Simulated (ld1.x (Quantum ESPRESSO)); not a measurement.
# Lu: what ld1.x (Quantum ESPRESSO) 7.5 does with a changed input

Command:

```bash
ld1.x < Lu.in > Lu.out
```

Input:

```
&input
   title='Lu', zed=71., rel=1, dft='PZ', iswitch=3, latt=1,
   config='[Xe] 4f14 5d1 6s2 6p0',
   nld=4, rlderiv=3.55, eminld=-4.0, emaxld=5.0, deld=0.02
 /
 &inputp
   pseudotype=2, tm=.true., lloc=-1, rcloc=1.35,
   nlcc=.false.,
   file_pseudopw='Lu.UPF', file_wfcaegen='ae.wfc', file_wfcncgen='nc.wfc', file_beta='beta', file_chi='chi'
 /
4
6S  1  0   2.00   0.00  2.50  2.50  0.0
5P  2  1   6.00   0.00  1.55  1.55  0.0
5D  3  2   1.00   0.00  3.25  3.25  0.0
4F  4  3  14.00   0.00  1.20  1.20  0.0
 &test
   configts(1)='4f14 5p6 5d1 6s2 6p0'
 /
```

Output (end):

```
     normalization and overlap integrals

     s(1S/1S) =  1.000000  <r> =   0.0193  <r2> =    0.0005  r(max) =   0.0121
     s(2S/2S) =  1.000000  <r> =   0.0819  <r2> =    0.0079  r(max) =   0.0698
     s(2P/2P) =  1.000000  <r> =   0.0729  <r2> =    0.0065  r(max) =   0.0564
     s(3S/3S) =  1.000000  <r> =   0.2128  <r2> =    0.0518  r(max) =   0.1969
     s(3P/3P) =  1.000000  <r> =   0.2125  <r2> =    0.0523  r(max) =   0.1944
     s(4S/4S) =  1.000000  <r> =   0.4782  <r2> =    0.2583  r(max) =   0.4437
     s(4P/4P) =  1.000000  <r> =   0.5081  <r2> =    0.2940  r(max) =   0.4664
     s(3D/3D) =  1.000000  <r> =   0.1925  <r2> =    0.0435  r(max) =   0.1572
     s(5S/5S) =  1.000000  <r> =   1.1702  <r2> =    1.5434  r(max) =   1.0380
     s(5P/5P) =  1.000000  <r> =   1.3937  <r2> =    2.2154  r(max) =   1.1910
     s(4D/4D) =  1.000000  <r> =   0.5478  <r2> =    0.3485  r(max) =   0.4782
     s(4F/4F) =  1.000000  <r> =   0.7239  <r2> =    0.6989  r(max) =   0.4664
     s(5D/5D) =  1.000000  <r> =   3.2280  <r2> =   14.1812  r(max) =   1.8447
     s(6S/6S) =  1.000000  <r> =   3.8140  <r2> =   16.8593  r(max) =   3.0414
     s(6P/6P) =  1.000000  <r> =   6.1536  <r2> =   43.9755  r(max) =   5.0144

     ------------------------ End of All-electron run ------------------------

     --------------------- Generating NC pseudopotential ---------------------

      Generating local potential from pseudized AE potential:
      Matching radius rcloc =   1.3500

      Local pseudo, rcloc= 1.367 Estimated cut-off energy=    13.32 Ry

      Wfc   6S  rcut= 2.490  Using Troullier-Martins method

      Wfc   5P  rcut= 1.549  Using Troullier-Martins method

      Wfc   5D  rcut= 3.278  Using Troullier-Martins method

      Wfc   4F  rcut= 1.206  Using Troullier-Martins method

     ------------------- End of pseudopotential generation -------------------

     Computing logarithmic derivative in   3.55583

 %%%%%%%%%%%%%%%%%%%%%%%%%%%%%%%%%%%%%%%%%%%%%%%%%%%%%%%%%%%%%%%%%%%%%%%%%%%%%%
     Error in routine run_pseudo (1):
     Errors in PS-KS equation
 %%%%%%%%%%%%%%%%%%%%%%%%%%%%%%%%%%%%%%%%%%%%%%%%%%%%%%%%%%%%%%%%%%%%%%%%%%%%%%

     stopping ...
```

Problem. This input was made by a single change from one that runs to its end. What was changed?

Solution. The change: Latter correction switched on. The program stops in the test that follows the generation: "run_pseudo: Errors in PS-KS equation".

Of two timed runs behind this (1 unconverged or failed), the shorter lasted 0.68 s of wall time and the longer 6.6 s, on one thread (processor not recorded).
